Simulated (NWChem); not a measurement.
```csv
,SMILES,formula,geometry optimised at
A,[Br][Ge][OH],"GeHOBr, singlet",PBE0/def2-SVP
B,S[Si]Br,"SiHSBr, singlet",PBE0/def2-SVP
C,FCCl,CH2ClF,PBE0/def2-SVP
D,C[Si@@H](F)Cl,CH4ClFSi,PBE-D3(BJ)/def2-SVP
```

Question: Rank by vertical ionisation energy (ΔSCF), lowest first, as NWChem gives it at M06-2X/def2-SVP. Flexible species stand in one conformer each, which need not be the lowest.

Answer: B (9.43 eV), A (9.71 eV), D (11.48 eV), C (11.76 eV)
